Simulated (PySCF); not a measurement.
# A survey of ¹⁵N NMR shifts

[PySCF 2.14: geometry: GFN2-xTB; PBE0/pcSseg-1 with gauge-including orbitals; rapidly exchanging positions averaged; a single conformation; no relativistic terms; no solvent model]

Shieldings were converted by a linear fit to measured shifts: ¹⁵N: δ = -148.07 − 0.921σ (rms 6.3 ppm, 71 shifts vs CH3NO2, solution or neat liquid). A few per cent of atoms miss by over 2 rms, more outside the fitted compound classes.

Q: Give the ¹⁵N shifts of `N#C[SiH2]/C=C1C=CC/1=C/F`, `C#C[SiH2]N(C[SiH3])[SiH2][SiH2]Cl`, `C#C[Si@@H]([SiH2]Cl)[Si@H]([SiH3])NC`.

A: 
| compound | environment | δ (ppm) |
| --- | --- | --- |
| N#C[SiH2]/C=C1C=CC/1=C/F | nitrile nitrogen | -61.5 |
| C#C[SiH2]N(C[SiH3])[SiH2][SiH2]Cl | nitrogen bonded to C, 2 Si | -393.6 |
| C#C[Si@@H]([SiH2]Cl)[Si@H]([SiH3])NC | nitrogen bonded to C, Si, H | -384.8 |

Q: Match the shifts -59.4, -95.8, -394.3 ppm to `C#C[Si@@H](Cl)[Si@H](N)[Si@@H](C)[SiH3]`, `C#C[C@H](F)CC#C[SiH2]C#N`, `N#C/C=C1C=C/C(=C/F)[SiH2]/1`.

A: -59.4: C#C[C@H](F)CC#C[SiH2]C#N (nitrile nitrogen); -95.8: N#C/C=C1C=C/C(=C/F)[SiH2]/1 (nitrile nitrogen); -394.3: C#C[Si@@H](Cl)[Si@H](N)[Si@@H](C)[SiH3] (nitrogen bonded to Si, 2 H).

Run times: 6 timed runs behind this (PBE0/pcSseg-1 NMR shielding; inputs of 16 to 21 atoms) took 70 s to 1.9 min of wall time each (median 83 s), on one thread of Arm Neoverse N1 or Arm Neoverse V2. The hosts were shared, so the times are rough.
